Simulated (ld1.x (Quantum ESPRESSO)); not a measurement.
## PW91 RRKJ dataset for carbon, non-relativistic all-electron reference.

Input for ld1.x (Quantum ESPRESSO) 7.5:

```
&input
   title='C', zed=6., rel=0, dft='PW91', iswitch=3,
   config='[He] 2s1 2p3 3d-2',
   nld=3, rlderiv=2.60, eminld=-3.0, emaxld=5.0, deld=0.02
 /
 &inputp
   pseudotype=2, tm=.false., lloc=-2, rcloc=2.30,
   nlcc=.true., new_core_ps=.true.,
   file_pseudopw='C.UPF', file_wfcaegen='ae.wfc', file_wfcncgen='nc.wfc', file_beta='beta', file_chi='chi'
 /
3
2S  1  0   1.00   0.00  1.05  1.05  0.0
2P  2  1   3.00   0.00  2.40  2.40  0.0
3D  3  2  -2.00   0.40  2.20  2.20  0.0
 &test
   configts(1)='2s1 2p3'
 /
```

Command:

```bash
ld1.x < C.in > C.out
```

Output (shortened: banner, matrices, multipoles, cross overlaps and the repeated all-electron block are left out):

```
Program LD1 v.7.5
     --------------------------- All-electron run ----------------------------

     C

     atomic number is  6.00
     dft =PW91   lsd =0 sic =0 latt =0  beta=0.20 tr2=1.0E-14
     Exchange-correlation= PW91
                           (   1   4   2   2   0   0   0)
     mesh =1073 r(mesh) = 100.30751 a.u. xmin = -7.00 dx = 0.01250
     1 Ry =  13.60569312 eV

     n l     nl                  e(Ry)          e(Ha)          e(eV)
     1 0     1S 1( 2.00)       -20.1764       -10.0882      -274.5133
     2 0     2S 1( 1.00)        -1.0457        -0.5228       -14.2269
     2 1     2P 1( 3.00)        -0.4238        -0.2119        -5.7661

     final scf error:  1.3E-15 reached in  35 iterations

     Etot =     -74.940270 Ry,     -37.470135 Ha,   -1019.614316 eV

     Ekin =      74.673713 Ry,      37.336856 Ha,    1015.987623 eV
     Encl =    -174.614742 Ry,     -87.307371 Ha,   -2375.754594 eV
     Eh   =      35.109388 Ry,      17.554694 Ha,     477.687562 eV
     Exc  =     -10.108629 Ry,      -5.054315 Ha,    -137.534906 eV

     normalization and overlap integrals

     s(1S/1S) =  1.000000  <r> =   0.2706  <r2> =    0.0992  r(max) =   0.1730
     s(2S/2S) =  1.000000  <r> =   1.5653  <r2> =    2.9644  r(max) =   1.2162
     s(2P/2P) =  1.000000  <r> =   1.7732  <r2> =    4.1206  r(max) =   1.2011

     ------------------------ End of All-electron run ------------------------

     --------------------- Generating NC pseudopotential ---------------------

      Generating local potential from pseudized AE potential:
      Matching radius rcloc =   2.3000
      Enforcing V''(0)=0 (lloc=-2)

      Local pseudo, rcloc= 2.301 Estimated cut-off energy=     5.80 Ry

      Computing core charge for nlcc:

       r > 0.50 : true rho core
      Core charge pseudized with two Bessel functions
      Integrated core pseudo-charge :   1.22

      Wfc   2S  rcut= 1.060  Estimated cut-off energy=      108.62 Ry
      This function has    0 nodes for 0 < r <    1.060

      Wfc   2P  rcut= 2.419  Estimated cut-off energy=       30.50 Ry
      This function has    0 nodes for 0 < r <    2.419

      Wfc   3D  rcut= 2.189  Estimated cut-off energy=       46.51 Ry
      This function has    0 nodes for 0 < r <    2.189

     ------------------- End of pseudopotential generation -------------------

     Computing logarithmic derivative in   2.59091
     Computing logarithmic derivative in   2.59091
     Computing the partial wave expansion
     R is outside the sphere for l=    0 j= 0.00
     R is outside the sphere for l=    1 j= 0.00
     R is outside the sphere for l=    2 j= 0.00

     ---------------------- Testing the pseudopotential ----------------------

     C

     atomic number is  6.00   valence charge is  4.00
     dft =PW91   lsd =0 sic =0 latt =0  beta=0.20 tr2=1.0E-14
     mesh =1073 r(mesh) = 100.30751 xmin = -7.00 dx = 0.01250

     n l     nl             e AE (Ry)        e PS (Ry)    De AE-PS (Ry)
     1 0     2S   1( 1.00)       -1.04566       -1.04566        0.00000
     2 1     2P   1( 3.00)       -0.42380       -0.42380        0.00000

     eps = 4.8E-18  iter =  1

     Etot =     -74.940270 Ry,     -37.470135 Ha,   -1019.614316 eV
     Etotps =   -12.791380 Ry,      -6.395690 Ha,    -174.035591 eV

     Ekin =       6.969948 Ry,       3.484974 Ha,      94.830974 eV
     Encl =     -18.019807 Ry,      -9.009903 Ha,    -245.171962 eV
     Ehrt =       8.404222 Ry,       4.202111 Ha,     114.345265 eV
     Ecxc =      -5.684052 Ry,      -2.842026 Ha,     -77.335471 eV
     (Ecc =      -2.818649 Ry,      -1.409324 Ha,     -38.349670 eV)
     Epseu=      -4.461691 Ry,      -2.230845 Ha,     -60.704396 eV

     ---------------------- End of pseudopotential test ----------------------
```

Generation and configuration tests took about 0.87 s on one core of a shared server CPU.
